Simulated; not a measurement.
Input:

Input:
```yaml
crystal:
  periodic: [false, false, false]
  atoms:
    - {symbol: Ge, position_ang: [-0.00636411, -0.01788243, 1.10493422]}
    - {symbol: Br, position_ang: [1.08381413, -1.62619655, -0.52533801]}
    - {symbol: Br, position_ang: [-1.07799552, 1.64254620, -0.48488756]}
basis:
  gaussian:
    orbitals: def2-TZVPD
hamiltonian:
  xc: {name: B97M-V}
total_charge: -1
magnetization: {spin_polarized: true, initial_magnetization: 1}
output: {forces: true}
```

Task: Which total energy does the run end on?

Result: -7224.14697 Eh (B97M-V/def2-TZVPD). The basis has 168 functions.
